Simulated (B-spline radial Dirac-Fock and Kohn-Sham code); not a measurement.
Elastic and transport cross sections of nobelium for electrons

Method: relativistic (Dirac) partial waves in the static field of the Dirac-Fock atom with Furness-McCarthy exchange, without polarisation or absorption potentials. Computed with a B-spline atomic structure program. σ_tr1 and σ_tr2 weight the cross section with 1 − P₁ and 1 − P₂ of cos θ; "backward" is the share scattered beyond 90°.

```
energy (eV)  σ (a₀²)  σ_tr1 (a₀²)  σ_tr2 (a₀²)  σ/σ_tr1  backward (%)
       1820     8.74         1.70         1.66     5.14           8.1
       2000        ?            ?            ?        ?             ?
       2140     8.11         1.45         1.43     5.60           7.5
       2350     7.77         1.32         1.31     5.91           7.2
       3000     6.94         1.01         1.05     6.88           6.2
       3440     6.50        0.861        0.926     7.55           5.5
       3450     6.50        0.858        0.924     7.57           5.5
       4390     5.79        0.643        0.740     8.99           4.4
       5000     5.43        0.548        0.655     9.91           3.9
       6340     4.82        0.405        0.519     11.9           3.0
```

Question: Fill in the row for 2 keV.

Answer: σ = 8.37 a₀², σ_tr1 = 1.55 a₀², σ_tr2 = 1.52 a₀², σ/σ_tr1 = 5.39, backward 7.8 %. The ratio σ/σ_tr1 is roughly the number of elastic collisions that randomise the direction.
